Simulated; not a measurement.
A set of 12 reactions (ligand exchange), with CCSD(T)/CBS values in kJ/mol:

```csv
reaction,ΔE
`F[SiH2]N([SiH3])[SiH3]` + PH₃ → `F[SiH2]P` + `[SiH3]N[SiH3]`,64.0
`BB1CO1` + `C[SeH]` → `C[Se]B1CO1` + BH₃,-62.7
`CSS[SiH2][SiH3]` + `C=NCO` → `C=NCO[SiH3]` + `CSS[SiH3]`,-84.8
`C=CS[Si](O)(O)O` + `[OH][AlH2]` → `O[Si](O)(O)[O][AlH2]` + `C=CS`,-79.1
`B[SiH](O)F` + `O[SiH2]F` → `O[SiH](F)O[SiH2]F` + BH₃,-165.7
`[SH][GeH2][CH](Cl)Cl` + H–F → `[F][GeH2][SH]` + `ClCCl`,-71.0
`B[SiH2]CB[SiH3]` + HCl → `B[SiH2]Cl` + `CB[SiH3]`,-31.7
`O[Si]S` + NH₃ → `N[Si]S` + H₂O,15.2
`F[SiH2]NP` + `N=C=O` → `O=C=NP` + `N[SiH2]F`,-10.6
`C[C](=N)[AlH2]` + `C=C(N)[SiH3]` → `C=C([SiH3])[NH][AlH2]` + `CC=N`,-113.9
`BC(O)[SiH3]` + `[BH2][AlH][OH]` → `[BH2][AlH][O][SiH3]` + `BCO`,-109.0
`[Cl][GeH2][Cl]` + H₂S → `[SH][GeH2][Cl]` + HCl,21.9
```

Isolated molecules relaxed with PBE0-D4/def2-TZVP; ΔE leaves out vibrations. CBS: MP2 limit from def2 TZ/QZ plus the TZ coupled-cluster correction, frozen cores. Small cases extrapolate CCSD(T) itself. DFT in def2-TZVPP. B3LYP here is the variant with VWN-RPA as its local correlation; programs differ in this. For Ge, Se outer-core shells are correlated without core-valence functions, which leaves a few kJ/mol of doubt a bond. Scalar relativity is left out up to krypton. One conformer a species, not always the lowest. Close contacts that the SMILES don't draw, and that count in the energies: H···B 1.28 Å in `B[SiH2]CB[SiH3]`; O···B 1.68 Å in `BCO`.

**Question.** Give the mean, mean absolute and largest difference (level minus CCSD(T)/CBS, kJ/mol) for: B3LYP-D4, ωB97X-V, ωB97M-V, B2PLYP, r2SCAN, PBE0, B3LYP, HF/def2-TZVPP, MP2/def2-TZVPP, CCSD(T)/def2-TZVPP, MP2/def2-QZVPP, SCS-MP2/def2-QZVPP, HF/CBS(def2), CCSD/CBS(def2). (An estimate is asked.)

**Answer.** The program gave:
```
             level   mean  mean absolute  largest
          B3LYP-D4   -1.1            4.4    -14.2
           ωB97X-V   -0.6            4.4    -17.6
           ωB97M-V    0.6            3.6    -12.7
            B2PLYP   -4.7            6.8    -21.3
            r2SCAN    1.4            6.4    -19.3
              PBE0    3.8            9.9     18.6
             B3LYP   -5.4           11.1    -33.5
     HF/def2-TZVPP  -21.4           25.7   -127.0
    MP2/def2-TZVPP   -1.6            5.4    -12.3
CCSD(T)/def2-TZVPP   -0.9            1.9     -5.0
    MP2/def2-QZVPP   -1.4            5.4     12.2
SCS-MP2/def2-QZVPP   -5.6            6.8    -17.4
      HF/CBS(def2)  -22.2           27.0   -126.8
    CCSD/CBS(def2)   -3.0            3.8    -19.1
```

The largest T1 diagnostic in the set is 0.018, for `N=C=O` (customary mark 0.02).

CCSD(T)/CBS is a level of theory with its own doubt, and the functionals carry their triple-zeta basis error, so these figures describe this set and don't rank the functionals.

Wall times of runs on species here (2 to 15 atoms): PBE0-D4/def2-TZVPP single point (46 runs), 0.15 to 7 s each on 2 to 4 threads, plus one NVIDIA H100 GPU for one of the runs; B97M-V/def2-TZVPP single point (39 runs), 0.45 to 14 s each on 2 to 4 threads; wB97M-V/def2-TZVPP single point (46 runs), 0.55 to 25 s each on 2 to 4 threads, plus one NVIDIA H100 GPU for one of the runs; CCSD(T)/def2-QZVPP single point (14 runs), 0.75 s to 9 min each on 2 to 4 threads, plus one NVIDIA H100 GPU for one of the runs; PBE0-D4/def2-TZVP relaxation (46 runs), 0.6 s to 3.8 min each on 2 to 4 threads, plus one NVIDIA H100 GPU for one of the runs; PBE0-D4/def2-TZVP vibrational analysis (39 runs), 0.8 s to 6 min each on 2 to 4 threads. They ran on various AMD EPYC, Arm Neoverse and Intel Xeon processors (where recorded). Some hosts and some GPUs were shared, so the times are rough. The program was a development build.
